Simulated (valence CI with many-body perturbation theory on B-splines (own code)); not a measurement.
# Energy levels of Og112+

Calculated by configuration interaction combined with many-body perturbation theory (CI+MBPT): four valence electrons over a frozen Dirac-Fock core [He], a basis of 9 s, 9 p, 8 d, 6 f, 3 g, 1 h functions for each j, with the one-electron correlation potential Σ1, the two-electron term Σ2, the three-electron term Σ3, Breit, model QED; selected CI, second order for the rest, scaled by the run's own slope (own B-spline code, finite nucleus).

The last digits are not significant, and no measured levels were compared; by estimate large intervals hold to a few tenths of a per cent, small ones and those within an open d or f shell to about a per cent. The start configuration was taken from a lighter ion of the sequence.

Levels 1 to 35 of 35, with energies above the lowest level, (2s^2 2p1/2^2) J=0. "Leading %" is the weight of the configuration and term that name the level; weights of strongly mixed levels are sums over their largest components and can fall short, so below about 35 % the name and the second component can differ from the true leading terms, or belong to a minority configuration. In the jj column 3d3/2^4 stands for four electrons in 3d with j = 3/2. Lifetimes count E1, E2, E3, M1 and M2 decay at the calculated energies, and are blank where another channel may lead or the interval is too uncertain; long ones can be off by a factor of two.

```
No.  Configuration  Term  J  E (eV)  Leading %                Leading jj  Lifetime      g
  1         2s²2p²    ³P  0       0         67      2s^2 2p1/2^2 (100 %)                 
  2         2s²2p²    ³P  1   15253        100  2s^2 2p1/2 2p3/2 (100 %)   59.9 fs  1.421
  3         2s²2p²    ¹D  2   15258         66  2s^2 2p1/2 2p3/2 (100 %)   1.24 ps  1.053
  4          2s2p³   ³P°  2   15687         50  2s 2p1/2^2 2p3/2 (100 %)   3.73 ps  1.393
  5          2s2p³   ¹P°  1   15871         33  2s 2p1/2^2 2p3/2 (100 %)    406 as  1.082
  6         2s²2p²    ³P  2   30698         65       2s^2 2p3/2^2 (98 %)   12.1 fs  1.235
  7         2s²2p²    ¹S  0   30831         66       2s^2 2p3/2^2 (98 %)   11.8 fs       
  8          2s2p³   ⁵S°  2   30947         52  2s 2p1/2 2p3/2^2 (100 %)   1.59 fs  1.492
  9          2s2p³   ³D°  3   30974        100  2s 2p1/2 2p3/2^2 (100 %)   1.68 fs  1.215
 10          2s2p³   ³P°  0   31163        100  2s 2p1/2 2p3/2^2 (100 %)    526 as       
 11          2s2p³   ¹D°  2   31191         74  2s 2p1/2 2p3/2^2 (100 %)    269 as  0.970
 12          2s2p³   ³P°  1   31197         57  2s 2p1/2 2p3/2^2 (100 %)    456 as  1.184
 13          2s2p³   ³S°  1   31199         47  2s 2p1/2 2p3/2^2 (100 %)    285 as  1.257
 14            2p⁴    ³P  2   31665         66    2p1/2^2 2p3/2^2 (98 %)    277 as  1.238
 15            2p⁴    ¹S  0   31799         65    2p1/2^2 2p3/2^2 (98 %)    269 as       
 16        2s²2p3s   ³P°  0   36047         99      2s^2 2p1/2 3s (99 %)    338 as       
 17        2s²2p3s   ³P°  1   36047         67     2s^2 2p1/2 3s (100 %)    299 as  1.219
 18        2s²2p3p    ³D  1   36149         74  2s^2 2p1/2 3p1/2 (100 %)   21.0 fs  0.550
 19        2s²2p3p    ³P  0   36293         63   2s^2 2p1/2 3p1/2 (95 %)   4.99 fs       
 20        2s2p²3s    ⁵P  1   36456         38     2s 2p1/2^2 3s (100 %)    334 as  1.895
 21        2s2p²3s    ³P  0   36570         63      2s 2p1/2^2 3s (95 %)    366 as       
 22        2s2p²3p   ³P°  1   36586         33  2s 2p1/2^2 3p1/2 (100 %)    184 as  1.227
 23        2s2p²3p   ³P°  0   36600         55   2s 2p1/2^2 3p1/2 (99 %)   15.2 fs       
 24        2s²2p3p    ³D  2   40708         50  2s^2 2p1/2 3p3/2 (100 %)   2.85 fs  1.093
 25        2s²2p3p    ³P  1   40713         50  2s^2 2p1/2 3p3/2 (100 %)   2.94 fs  1.488
 26        2s²2p3d   ³F°  2   40825         75  2s^2 2p1/2 3d3/2 (100 %)    499 as  0.692
 27        2s²2p3d   ³D°  1   40848         50   2s^2 2p1/2 3d3/2 (99 %)   55.4 as  0.822
 28        2s2p²3p   ³P°  2   41119         38  2s 2p1/2^2 3p3/2 (100 %)   2.98 fs  1.432
 29        2s2p²3p   ³D°  1   41140         28   2s 2p1/2^2 3p3/2 (99 %)    778 as  1.148
 30        2s2p²3d    ³D  2   41237         30  2s 2p1/2^2 3d3/2 (100 %)    443 as  1.033
 31        2s2p²3d    ³D  1   41239         50  2s 2p1/2^2 3d3/2 (100 %)    518 as  0.481
 32        2s²2p3d   ³F°  3   41682         45  2s^2 2p1/2 3d5/2 (100 %)   95.4 as  1.051
 33        2s²2p3d   ³P°  2   41682         48  2s^2 2p1/2 3d5/2 (100 %)   94.7 as  1.271
 34        2s2p²3d    ³D  3   42077         40  2s 2p1/2^2 3d5/2 (100 %)   95.6 as  1.277
 35        2s2p²3d    ³D  2   42102         27  2s 2p1/2^2 3d5/2 (100 %)   92.9 as  1.043
```

Where two levels of one J and parity lie close, their mixing, g and order are uncertain.

The ionisation energy to 2s²2p ²P°1/2 of the next ion comes out as 61402 eV. All 35 levels together are meant to be complete up to 42889 eV.

Run time: the run behind this took 17 s of wall time on one thread of Arm Neoverse V1. The host was shared with other jobs.
